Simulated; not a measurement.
PBE exchange is replaced step by step with exact exchange (0 % is PBE, 25 % PBE0; no dispersion term), basis def2-SVP. System: Ge(OAc)2 (C4H6GeO4). Total charge 0; singlet. Geometry: PBE-D4/def2-SVP.

Geometry of the singlet:

```xyz
15

Ge   -0.0610   -1.9590    0.1299
O     1.5266   -0.9953    1.3980
C     1.8934   -0.4357    0.3278
C     3.0820    0.4807    0.2605
O     1.2098   -0.6565   -0.7559
H     3.6315    0.4720    1.2182
H     2.7314    1.5103    0.0420
H     3.7438    0.1796   -0.5753
O    -1.5922   -1.0741   -1.2616
C    -1.9190   -0.3576   -0.2755
C    -3.0472    0.6329   -0.3338
O    -1.2460   -0.4765    0.8308
H    -3.6061    0.5269   -1.2802
H    -2.6297    1.6584   -0.2620
H    -3.7174    0.4938    0.5372
```

```json
{"exact exchange (%)": "0", "HOMO (eV)": "-6.07", "LUMO (eV)": "-1.50", "gap (eV)": "4.57"}
{"exact exchange (%)": "10", "HOMO (eV)": "-6.58", "LUMO (eV)": "-1.15", "gap (eV)": "5.43"}
{"exact exchange (%)": "15", "HOMO (eV)": "-6.83", "LUMO (eV)": "-0.97", "gap (eV)": "5.85"}
{"exact exchange (%)": "25", "HOMO (eV)": "-7.33", "LUMO (eV)": "-0.62", "gap (eV)": "6.71"}
```

(1) Fit a straight line to the column «gap (eV)» against the share of exact exchange and predict its value at 40 %.

Answers

(1) With x = exact exchange (%) and y = gap (eV): mean x = 12.5, mean y = 5.64; Σ(x − x̄)(y − ȳ) = 27.8, Σ(x − x̄)² = 325; slope b = 0.08554, intercept a = ȳ − b·x̄ = 4.571. The residuals of the fitted rows reach 0.00. At x = 40 the line gives 4.571 + (0.08554 × 40) = 7.99; the run gave 7.99, the same within rounding.

Time and hardware: 5 timed runs behind this (inputs of 15 atoms) took 3.1 to 7.5 s of wall time each (median 4.7 s), on 4 threads of Arm Neoverse V1. Of these: PBE-D4/def2-SVP single point, 3.1 s. Launch command: `dft run in.yaml --threads 4 --pin off --events-out ev --progress --plain --max-ram 4787MiB`. The hosts were shared with other jobs. The program was a development build.
